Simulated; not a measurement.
Species: Pu XLII. Configuration: [Kr] 4d10 4f7. All-electron calculation, scalar-relativistic Kohn-Sham, LB94 model potential, spin-polarised, spherical densities, finite nucleus; open shells are filled with parallel spins first (spin-orbit coupling, left out, can overturn this in heavy ions); Fermi nuclear charge, rms radius 5.8948 fm. Program: a radial shooting solver on a logarithmic mesh with Libxc functionals.

Unscreened Slater integrals over Kohn-Sham orbitals (hartree). They are taken over the spin-up orbitals.

F0(4f,4f): 2.9807
F2(4f,4f): 1.5840
F4(4f,4f): 1.0349
F6(4f,4f): 0.75759
F0(4f,4d): 2.8461
F2(4f,4d): 1.4186
F4(4f,4d): 0.92094
G1(4f,4d): 1.4699
G3(4f,4d): 1.0089
G5(4f,4d): 0.73961
F0(4f,4p): 2.8641
F2(4f,4p): 1.4477
G2(4f,4p): 1.1618
G4(4f,4p): 0.84866
F0(4f,4s): 2.9668
G3(4f,4s): 1.0652
F0(4d,4d): 2.7743
F2(4d,4d): 1.4150
F4(4d,4d): 0.96106
F0(4d,4p): 2.7875
F2(4d,4p): 1.4301
G1(4d,4p): 1.7893
G3(4d,4p): 1.1413
F0(4d,4s): 2.8732
G2(4d,4s): 1.4324
F0(4p,4p): 2.8078
F2(4p,4p): 1.4636
F0(4p,4s): 2.8934
G1(4p,4s): 1.9358
F0(4s,4s): 2.9915

Derived for the open shells (J is the average intra-shell exchange parameter used in DFT+U). 4f: F4/F2 = 0.653, F6/F2 = 0.478, J = (286 F2 + 195 F4 + 250 F6)/6435 = 0.1312 hartree.

Run time: the calculation behind this took 0.41 s on one thread (processor not recorded).
